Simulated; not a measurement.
`[CH3][Ga]([F])[SiH3]` → `[CH2]` (triplet) + `[F][GaH][SiH3]`  (formal loss of a carbene)

Computed with an electronic-structure code on PBE0-D4/def2-TZVP structures; ΔE is electronic, products minus reactants. CCSD(T)/CBS adds triple-zeta CCSD(T) − MP2 to the extrapolated MP2 energy (def2 sets, frozen cores). This one scheme is used for every species. DFT in def2-TZVPP. Triplets are unrestricted, without spin–orbit coupling. For Ga outer-core shells are correlated without core-valence functions, which leaves a few kJ/mol of doubt a bond. Scalar relativity is left out up to krypton.

**Question.** Is it downhill or uphill in electronic energy at CCSD(T)/CBS, and by how much? (Best estimate.)

**Answer.** The calculation gave: Uphill: ΔE = +4.98 eV.

**Question.** What do these levels give: PBE, PBE0, CCSD(T)/def2-SVP, SCS-MP2/def2-TZVPP, CCSD/def2-TZVPP, HF/CBS(def2)? (Estimate.)

**Answer.** Computed: PBE 4.95, PBE0 4.85, CCSD(T)/def2-SVP 4.68, SCS-MP2/def2-TZVPP 4.97, CCSD/def2-TZVPP 4.71, HF/CBS(def2) 3.33 eV.

Largest T1 diagnostic among the species: 0.014.

In def2-TZVPP, CCSD(T) changes the Hartree–Fock value by +1.50 eV (the triples alone add +0.12 eV) and MP2 changes it by +1.66 eV. From PBE to PBE0 (25 % exact exchange), in def2-TZVPP and without D4, ΔE moves by −0.09 eV.

Wall-clock times of runs on species here (3 to 10 atoms): PBE0-D4/def2-TZVPP single point (3 runs), 0.5 to 3.2 s each; PBE0-D4/def2-TZVP vibrational analysis (3 runs), 1.9 s to 2.2 min each. They ran on 2 to 4 threads of AMD EPYC 7R13 (where recorded). Some hosts were shared, so the times are rough. The program was a development build.
